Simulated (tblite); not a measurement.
Species: C3H6N2Si.
Numbering: `[CH:1]#[C:2][Si@H:3]([NH2:4])[N:5]=[CH2:6]` (hydrogens: H7 on C1; H8 on Si3; H9, H10 on N4; H11, H12 on C6)

Computed with GFN2-xTB (tblite), gas phase: L-BFGS steps from a force-field or distance-geometry start until the largest atomic force falls under 0.01 eV/Å.

Step 47: E = -461.6503 eV
```
atom  x, y, z in Å  |  force x, y, z in eV/Å
C1     -0.2374    1.3317    2.3345    0.011  -0.017  -0.045
C2     -0.3162    0.8942    1.2160   -0.077   0.050  -0.066
Si3    -0.4741    0.3253   -0.5615   -0.009  -0.067   0.094
N4     -1.7603   -0.7773   -0.8526   -0.178  -0.219   0.033
N5      0.9180   -0.5307   -1.1507    0.144   0.018   0.186
C6      2.0358   -0.7152   -0.6301    0.024   0.045   0.049
H7     -0.1671    1.7154    3.3150    0.014  -0.072  -0.068
H8     -0.6408    1.5044   -1.4075   -0.022  -0.040  -0.015
H9     -1.8069   -1.6939   -0.4210    0.087   0.366  -0.134
H10    -2.6849   -0.4329   -1.0575    0.138  -0.024   0.106
H11     2.3347   -0.3548    0.3697   -0.052  -0.090  -0.198
H12     2.8003   -1.2667   -1.1804   -0.079   0.051   0.057
```

Step 48: E = -461.6546 eV
```
atom  x, y, z in Å  |  force x, y, z in eV/Å
C1     -0.2305    1.3129    2.3321    0.017   0.041   0.103
C2     -0.3285    0.8963    1.2092   -0.072  -0.018  -0.196
Si3    -0.4786    0.3222   -0.5643   -0.017  -0.047   0.060
N4     -1.7654   -0.7806   -0.8543    0.029   0.051  -0.074
N5      0.9166   -0.5402   -1.1322    0.053  -0.001   0.082
C6      2.0420   -0.7042   -0.6245    0.004   0.022   0.007
H7     -0.1490    1.6826    3.3158    0.012  -0.049  -0.028
H8     -0.6412    1.4953   -1.4193   -0.018  -0.041  -0.017
H9     -1.8402   -1.6621   -0.3795    0.095  -0.040   0.052
H10    -2.6754   -0.4385   -1.0973   -0.080   0.095   0.030
H11     2.3541   -0.3086    0.3497   -0.001  -0.023  -0.003
H12     2.7973   -1.2755   -1.1614   -0.021   0.008  -0.017
```

Step 49: E = -461.6563 eV
```
atom  x, y, z in Å  |  force x, y, z in eV/Å
C1     -0.2355    1.3194    2.3306    0.020  -0.008  -0.005
C2     -0.3288    0.8939    1.2093   -0.058   0.036  -0.061
Si3    -0.4767    0.3206   -0.5639   -0.013  -0.020   0.037
N4     -1.7616   -0.7822   -0.8596   -0.076   0.158  -0.135
N5      0.9186   -0.5390   -1.1360   -0.015   0.024   0.060
C6      2.0411   -0.7078   -0.6254    0.050   0.008   0.023
H7     -0.1521    1.6917    3.3134    0.003  -0.050  -0.039
H8     -0.6450    1.4981   -1.4134   -0.007  -0.055  -0.013
H9     -1.8270   -1.6661   -0.3916    0.071  -0.112   0.081
H10    -2.6783   -0.4328   -1.0782    0.026   0.036   0.062
H11     2.3476   -0.3252    0.3552    0.008  -0.015   0.008
H12     2.7989   -1.2711   -1.1664   -0.008  -0.001  -0.018
```

**Question.** Estimate the geometry and energy of step 50. (The exact step hangs on the optimiser's Hessian estimate; all steps are aligned on step 49, rigid shifts and turns removed.)

**Answer.** E = -461.6600 eV, largest force 0.344 eV/Å
```
atom  x, y, z in Å  |  force x, y, z in eV/Å
C1     -0.2550    1.3523    2.3290    0.058  -0.074  -0.062
C2     -0.3336    0.9046    1.2143   -0.051   0.077   0.044
Si3    -0.4725    0.3239   -0.5557   -0.020  -0.005  -0.003
N4     -1.7479   -0.7827   -0.8723   -0.304   0.133  -0.090
N5      0.9216   -0.5225   -1.1443   -0.003   0.045   0.054
C6      2.0363   -0.7236   -0.6290    0.038  -0.002   0.033
H7     -0.1631    1.7248    3.3110   -0.024  -0.031  -0.048
H8     -0.6544    1.4994   -1.4042    0.009  -0.030  -0.019
H9     -1.7729   -1.6997   -0.4591    0.026   0.042   0.001
H10    -2.6826   -0.4183   -1.0000    0.232  -0.131   0.102
H11     2.3268   -0.4037    0.3787    0.028  -0.007  -0.010
H12     2.7986   -1.2549   -1.1944    0.011  -0.016  -0.002
```

The energy changes by -0.0037 eV. The first-order estimate −F·Δx gives -0.0072 eV and the mean of the old and new forces, exact on a quadratic surface, -0.0027 eV. The step makes an angle of 82° with the force vector and moves no atom by more than 0.093 Å.

What follows is the cost of the whole relaxation. Time: 0.91 s of wall time. Hardware: one thread, Arm Neoverse N1 (aarch64), shared host.
